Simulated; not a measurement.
Q: Method: non-relativistic Kohn-Sham, LDA (Slater exchange, VWN5 correlation), spin-polarised, spherical densities, point nucleus; open shells are filled with parallel spins first (spin-orbit coupling, left out, can overturn this in heavy ions); computed with a radial shooting solver on a logarithmic mesh with Libxc functionals. Response by self-consistent Sternheimer equations with the Hartree and adiabatic LDA kernel. For heavy and open-shell atoms this level of theory can miss by tens of per cent. Rank Ca, Ge, Mg2+, Mg, Db+, Th3+, Be3+ (NIST ground configurations) by static dipole polarisability, largest first.

A: Ca 148.6, Db+ 72.26, Mg 71.38, Ge 44.22, Th3+ 10.79, Mg2+ 0.5135, Be3+ 0.01896 bohr^3.

Timing: 7 timed runs behind this took 0.08 to 5.4 s of wall time each (median 0.6 s), on one thread (processor not recorded).
